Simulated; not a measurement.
The thorium ion Th72+, configuration [Ar]. Method: scalar-relativistic Kohn-Sham, BLYP, spin-polarised, spherical densities, finite nucleus; Fermi nuclear charge, rms radius 5.7848 fm; computed with a radial shooting solver on a logarithmic mesh with Libxc functionals.

Normalised radial functions P(r) = r R(r), r in bohr:

r              2p       3p      3d
0.0006898  0.0202   0.0115  0.0000
0.0009499  0.0338   0.0193  0.0001
0.001308   0.0565   0.0323  0.0002
0.001802   0.0943   0.0539  0.0005
0.002501   0.1590   0.0907  0.0012
0.003444   0.2631   0.1499  0.0028
0.004743   0.4312   0.2450  0.0066
0.006531   0.6957   0.3936  0.0153
0.008995   1.0959   0.6151  0.0349
0.01249    1.6826   0.9309  0.0797
0.0172     2.4265   1.3073  0.1732
0.02368    3.2528   1.6625  0.3600
0.03261    3.9387   1.7949  0.7024
0.04491    4.1434   1.4019  1.2560
0.06185    3.5927   0.2565  1.9916
0.08585    2.3567  -1.4630  2.6935
0.1182     1.0808  -2.7519  2.8812
0.1628     0.3008  -2.6893  2.2640
0.2242     0.0421  -1.4970  1.1654
0.3088     0.0023  -0.4283  0.3357
0.4286     0.0000  -0.0488  0.0413

2p: eigenvalue -23066 eV, 0 radial nodes, <r> = 0.0543 bohr, 90 % of the charge inside 0.0886 bohr. 3p: eigenvalue -9399.7 eV, 1 radial node at r = 0.0652 bohr, <r> = 0.145 bohr, 90 % of the charge inside 0.216 bohr. 3d (empty): eigenvalue -8709.2 eV, 0 radial nodes, <r> = 0.129 bohr, 90 % of the charge inside 0.197 bohr.

Time and hardware: the run behind this took 0.17 s of wall time on one thread (processor not recorded).
